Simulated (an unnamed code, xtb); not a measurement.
One start relaxed at several levels (xtb for GFN2-xTB, else the unnamed code in def2-TZVP; the unnamed code runs unrestricted): Cl4HSi2 (intended: SMILES Cl[SiH][Si](Cl)(Cl)Cl), torsions set: Cl1-Si2-Si3-Cl4 = 90 deg.

```xyz
7

Cl     0.9880     1.6479    -2.0785
Si    -0.4565     0.4816    -1.2898
Si     0.1273    -0.5366     0.6886
Cl    -0.2399     0.3932     2.4651
Cl     2.1175    -0.9594     0.6958
Cl    -0.8586    -2.3158     0.7541
H     -1.6780     1.2890    -1.2350
```
Charge 0, spin multiplicity 2.

Bonds are judged by distance (1.2 times the sum of covalent radii, 1.32 for bridging hydrogen, 1.5 where pieces are held stiffly; atoms across a flat four-ring of two O, N, S or halogen bridges, and doubly bridged s-block atoms, are not joined).

The multiplicity alone is fixed; the levels may sit in different spatial states.

```csv
level,first stationary point,lowering from it (kcal/mol),final structure,point group,Cl–Si bonds (Å),Si–Si bonds (Å),Si–H bonds (Å),lowest mode (cm⁻¹),"rough cost (core-s, shared machine)"
GFN2-xTB,minimum,0.0,same bonds,C1,2.017 to 2.039,2.299,1.466,25,-
PBE,minimum,0.0,same bonds,C1,2.055 to 2.068,2.345,1.501,29,400
PBE0,minimum,0.0,same bonds,C1,[?],[?],[?],30,900
```

Question: Estimate the withheld PBE0 entries.

Answer: 
- PBE0, Cl–Si bonds (Å): 2.037 to 2.051
- PBE0, Si–Si bonds (Å): 2.332
- PBE0, Si–H bonds (Å): 1.489

GFN2-xTB: This xTB method has no spin polarisation; the multiplicity only sets the occupations.
PBE, PBE0: At the end point <S²> = 0.75.
